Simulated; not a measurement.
Consider the substitution at a C–S bond: `F[SiH2]CS` + NH₃ → `NC[SiH2]F` + H₂S.

Isolated molecules relaxed with PBE0-D4/def2-TZVP; ΔE leaves out vibrations. CCSD(T)/CBS is the MP2 limit (def2-TZVPP, def2-QZVPP) plus CCSD(T) − MP2 in def2-TZVPP, frozen cores. This one scheme is used for every species. One conformer a species, not always the lowest.

| species | HF/def2-TZVPP energy (Eh) |
| --- | --- |
| `F[SiH2]CS` | -826.83404 |
| NH₃ | -56.22104 |
| `NC[SiH2]F` | -484.33664 |
| H₂S | -398.70765 |

Q: Work out ΔE.

A: ΔE = (-484.33664) + (-398.70765) − (-826.83404) − (-56.22104) = 0.01079 Eh = +28.3 kJ/mol. CCSD(T)/CBS gives +39.6 kJ/mol.

Largest T1 diagnostic among the species: 0.011.

Leaving LDA and LC-ωPBE aside and taking each functional with its dispersion term where it has one, the values, not all of them listed here, spread over 7.3 kJ/mol, from CAM-B3LYP-D4 to r2SCAN-D4. In def2-TZVPP, CCSD(T) changes the Hartree–Fock value by +7.6 kJ/mol (the triples alone add +2.2 kJ/mol) and MP2 changes it by +12.8 kJ/mol.

Wall-clock times of runs on species here (3 to 10 atoms): PBE0-D4/def2-TZVPP single point (4 runs), 0.25 to 3.6 s each; PBE0-D4/def2-TZVP vibrational analysis (4 runs), 2.9 s to 2.5 min each. They ran on 2 threads of various AMD EPYC and Arm Neoverse processors (where recorded). Some hosts were shared, and the program was a development build.
